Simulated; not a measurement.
Reactions of C₂H₇BrGe, SMILES `C[CH]([GeH3])Br`.

Gas-phase electronic energies from the program, PBE0-D4/def2-TZVP geometries. CCSD(T)/CBS adds triple-zeta CCSD(T) − MP2 to the extrapolated MP2 energy (def2 sets, frozen cores). This one scheme is used for every species. For Br, Ge outer-core shells are correlated without core-valence functions, which leaves a few kJ/mol of doubt a bond. Scalar relativity is left out up to krypton. Each species was taken in one conformer, which may not be the lowest.

```
                                                           reaction  CCSD(T)/CBS(def2) (kcal/mol)
    `C[CH]([GeH3])Br` + `[NH2][GeH3]` → `[GeH3][NH][GeH3]` + `CCBr`                             ?
                        `C[CH]([GeH3])Br` + HCl → `CC(Cl)Br` + GeH₄                          12.0
 `C[CH]([GeH3])Br` + `CO[SiH](O)F` → `CO[SiH](F)[O][GeH3]` + `CCBr`                         -13.5
`C[CH]([GeH3])Br` + `[OH][GeH2][F]` → `[F][GeH2][O][GeH3]` + `CCBr`                         -11.9
                         `C[CH]([GeH3])Br` + H–F → `CC(F)Br` + GeH₄                          14.9
          `C[CH]([GeH3])Br` + `CCC#N` → `C[CH]([GeH3])C#N` + `CCBr`                          -0.5
`C[CH]([GeH3])Br` + `N[SiH](F)Cl` → `F[SiH](Cl)[NH][GeH3]` + `CCBr`                             ?
   `C[CH]([GeH3])Br` + `F[SiH](F)S` → `F[SiH](F)[S][GeH3]` + `CCBr`                         -16.9
```

**Question.** Fill in the missing values. (Best estimate.)

**Answer.** The program gave: `C[CH]([GeH3])Br` + `[NH2][GeH3]` → `[GeH3][NH][GeH3]` + `CCBr`: -6.0 kcal/mol; `C[CH]([GeH3])Br` + `N[SiH](F)Cl` → `F[SiH](Cl)[NH][GeH3]` + `CCBr`: -6.8 kcal/mol.

Largest T1 diagnostic: 0.012, for `[F][GeH2][O][GeH3]`.

Wall times of runs on species here (2 to 13 atoms): PBE0-D4/def2-TZVP relaxation (19 runs), 0.65 to 86 s each on 2 to 4 threads, plus one NVIDIA H100 GPU for 2 of the runs; PBE0-D4/def2-TZVP vibrational analysis (14 runs), 1.2 s to 2.3 min each on 2 to 4 threads, plus one NVIDIA H100 GPU for one of the runs. They ran on various AMD EPYC, Arm Neoverse and Intel Xeon processors (where recorded). Some hosts and some GPUs were shared, and the program was a development build.
